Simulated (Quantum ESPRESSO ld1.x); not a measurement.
All-electron atom: neutral uranium in [Rn] 5f5 7p1 (not the ground configuration). Method: scalar-relativistic Kohn-Sham, LDA (Slater exchange, Perdew-Wang correlation), spin-polarised, spherical densities, point nucleus; open shells are filled with parallel spins first; computed with ld1.x of Quantum ESPRESSO 7.5.

Normalised radial functions P(r) = r R(r), r in bohr:

```
   r/bohr * 6s up, o 7p down (the largest magnitude, 0.989, reaches the edge; | marks zero, & curves that meet)
 0.002974                             o  *
 0.003518                             o  *
 0.004162                             o  *
 0.004923                             o   *
 0.005824                             o  *
 0.006945                             o  *
 0.008215                             o  *
 0.009718                             o *
   0.0115                             o *
   0.0136                             |&
  0.01609                             *o
  0.01918                           * |o
  0.02269                          *  |o
  0.02684                         *   |o
  0.03175                        *    |o
  0.03756                        *    |o
  0.04479                        *    |o
  0.05298                          *  o
  0.06268                             &
  0.07414                            o|  *
   0.0877                            o|     *
   0.1037                            o|      *
   0.1237                            o|      *
   0.1463                            o|  *
   0.1731                           * o
   0.2048                      *      |o
   0.2422                   *         | o
   0.2866                    *        | o
   0.3417                           * |o
   0.4042                             o     *
   0.4782                           o |            *
   0.5656                          o  |              *
   0.6691                           o |         *
   0.7979                           *o|
   0.9438               *             |o
    1.117      *                      |  o
    1.321  *                          |   o
    1.562    *                        |   o
    1.848         *                   |  o
    2.204                *            |o
    2.607                      *    o |
    3.084                        o*   |
    3.648                     o      *|
    4.315                   o         *
    5.105                  o          *
    6.087                  o          *
    7.201                   o         *
    8.518                    o        *
    10.08                      o      *
    11.92                        o    *
     14.1                          o  *
    16.81                            o*
    19.89                            o*
    23.53                             &
```

6s up: eigenvalue -45.205 eV, 5 radial nodes at r = 0.0154, 0.0632, 0.163, 0.358, 0.780 bohr, <r> = 1.49 bohr, 90 % of the charge inside 2.12 bohr. 7p down (empty): eigenvalue -1.103 eV, 5 radial nodes at r = 0.0595, 0.169, 0.389, 0.873, 2.33 bohr, <r> = 7.05 bohr, 90 % of the charge inside 10.7 bohr.

Cost: the calculation behind this needed 1.3 s of wall time on one thread (processor not recorded).
